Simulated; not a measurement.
Reactions of BF2H3Si (`FB(F)[SiH3]`).

Gas-phase electronic energies from the program, PBE0-D4/def2-TZVP geometries. CCSD(T)/CBS is the MP2 limit (def2-TZVPP, def2-QZVPP) plus CCSD(T) − MP2 in def2-TZVPP, frozen cores. This one scheme is used for every species, atoms too. DFT in def2-TZVPP. Open shells (•) are unrestricted, without spin–orbit coupling. Spin–orbit coupling would lower the free atoms: a little for B, F, Si. Elements past krypton have def2 core potentials. For Se, Te outer-core shells are correlated without core-valence functions, so the limit isn't a true one: a few kJ/mol of doubt a bond, and 10 to 20 or more in all where bonds break to atoms. Scalar relativity is left out up to krypton. One conformer a species, not always the lowest.

| reaction | ωB97X-V (eV) | MP2/CBS(def2) (eV) | CCSD(T)/CBS(def2) (eV) |
| --- | --- | --- | --- |
| `FB(F)[SiH3]` + CH₃OH → `COB(F)F` + SiH₄ | -1.59 | -1.65 | -1.61 |
| `FB(F)[SiH3]` + H₂O → `OB(F)F` + SiH₄ | -1.56 | -1.58 | -1.54 |
| `FB(F)[SiH3]` + `CNC` → `CN(C)B(F)F` + SiH₄ | -1.50 | -1.59 | -1.53 |
| `FB(F)[SiH3]` + H–F → `FB(F)F` + SiH₄ | -1.67 | -1.67 | -1.64 |
| `FB(F)[SiH3]` → B• + 2 F• + 3 H• + Si• | 26.77 | 27.24 | 26.63 |
| `FB(F)[SiH3]` + `C[SiH3]` → `FB([SiH3])C[SiH3]` + H–F | 1.49 | 1.37 | 1.40 |
| `FB(F)[SiH3]` + `C[Te][SiH2]O` → `OB(F)F` + `C[Te][SiH2][SiH3]` | -0.73 | -0.75 | -0.76 |
| `FB(F)[SiH3]` + `[OH][Al]([O][SiH3])[O][SiH3]` → `[SiH3][O][Al]([O][SiH3])[O][SiH3]` + `FBF` | -1.33 | -1.47 | -1.38 |
| `FB(F)[SiH3]` + H₂Se → `FB([SiH3])[SeH]` + H–F | 0.95 | 0.74 | 0.81 |
| `FB(F)[SiH3]` + H–F → `F[SiH3]` + `FBF` | -1.56 | -1.65 | -1.57 |

Largest T1 diagnostic: 0.014, for `FB(F)[SiH3]`.

Wall-clock times of runs on species here (2 to 16 atoms): PBE0-D4/def2-TZVPP single point (20 runs), 0.15 to 4.7 s each on 2 to 8 threads, plus one NVIDIA H100 GPU for one of the runs; MP2/def2-QZVPP single point (10 runs), 6 to 33 s each on 2 to 8 threads, plus one NVIDIA H100 GPU for one of the runs. They ran on various AMD EPYC, Arm Neoverse and Intel Xeon processors (where recorded). Some hosts and some GPUs were shared, and the program was a development build.
